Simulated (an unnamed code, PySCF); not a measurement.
The pair A = BH3 (SMILES B) (first 4 atoms), B = CHN (SMILES C#N); geometry from B3LYP-D3(BJ)/def2-TZVP.
(charge 0, multiplicity 1):
```
atom    x (Å)    y (Å)   z (Å)
----  -------  -------  ------
B     -0.0969   0.0482  0.7696
H      0.6659   0.9271  0.4507
H      0.2039  -1.0311  0.3220
H     -1.2557   0.3333  0.5912
C      0.1712  -0.1899  3.4287
N      0.0572  -0.0886  2.2981
H      0.2776  -0.2844  4.4848
```

Run with the unnamed code (Gaussian basis) for Hartree–Fock, density functionals and correlated methods; PySCF for the dispersion terms. Values without a source in brackets are computed.

The monomers are drawn apart, rigid, along the line of their centres of mass. Counterpoise-corrected interaction energies (kcal/mol):

| level | R = 2.818 Å | R = 3.435 Å |
|---|---|---|
| PBE/def2-TZVPPD | -19.1139 | -7.0914 |
| PBE-D3(BJ)/def2-TZVPPD | -19.9667 | -7.6661 |
| wB97M-V/def2-TZVPPD | -17.7504 | -7.0828 |

Problem. R is the distance of the centres of mass. Find the local exponent m of E ∝ R⁻ᵐ between the two points.

Solution. 
m = ln(E₁/E₂)/ln(R₂/R₁): PBE/def2-TZVPPD 5.0; PBE-D3(BJ)/def2-TZVPPD 4.8; wB97M-V/def2-TZVPPD 4.6. For scale, two fixed dipoles give m = 3, dipole and quadrupole 4, quadrupoles 5, and dispersion or dipole-induced dipole 6 at long range; none of these laws holds here. The pair is a stretched B–N dative bond, in which the nitrogen lone pair still overlaps the empty orbital on boron, so charge transfer and exchange repulsion count as well, and m only describes the slope between these two points.

The unnamed code is a program for electronic structure.
